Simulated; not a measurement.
Reactions of CH8AlFSi2 (`C[SiH2][Al]([F])[SiH3]`).

Isolated molecules relaxed with PBE0-D4/def2-TZVP; ΔE leaves out vibrations. CCSD(T)/CBS adds triple-zeta CCSD(T) − MP2 to the extrapolated MP2 energy (def2 sets, frozen cores). This one scheme is used for every species. DFT in def2-TZVPP. For Ge, Se outer-core shells are correlated without core-valence functions, which leaves a few kJ/mol of doubt a bond. Scalar relativity is left out up to krypton. Each species was taken in one conformer, which may not be the lowest.

| reaction | ωB97M-V (kJ/mol) | CCSD(T)/CBS(def2) (kJ/mol) |
| --- | --- | --- |
| `C[SiH2][Al]([F])[SiH3]` + `[NH2][Zn][OH]` → `[NH2][Zn][O][SiH3]` + `C[SiH2][AlH][F]` | -105 | -101 |
| `C[SiH2][Al]([F])[SiH3]` + H₂ → `C[SiH2][AlH][F]` + SiH₄ | -19 | -12 |
| `C[SiH2][Al]([F])[SiH3]` + `[OH][Ge][OH]` → `[OH][Ge][O][SiH3]` + `C[SiH2][AlH][F]` | -102 | -99 |
| `C[SiH2][Al]([F])[SiH3]` → `C[SiH2][AlH][F]` + `[SiH2]` | 234 | 244 |
| `C[SiH2][Al]([F])[SiH3]` + H₂Se → `[SiH3][SeH]` + `C[SiH2][AlH][F]` | -55 | -52 |
| `C[SiH2][Al]([F])[SiH3]` + H₂O → `[OH][Al]([F])[SiH3]` + `C[SiH3]` | -153 | -145 |
| `C[SiH2][Al]([F])[SiH3]` + H–F → `C[SiH2][Al]([F])[F]` + SiH₄ | -196 | -189 |

Largest T1 diagnostic: 0.017, for `[NH2][Zn][OH]`.

Wall-clock times of runs on species here (2 to 13 atoms): PBE0-D4/def2-TZVPP single point (16 runs), 0.05 to 4.5 s each; PBE0-D4/def2-TZVP vibrational analysis (14 runs), 0.15 s to 2.8 min each. They ran on 2 to 4 threads of various AMD EPYC and Arm Neoverse processors (where recorded). Some hosts were shared, so the times are rough. The program was a development build.
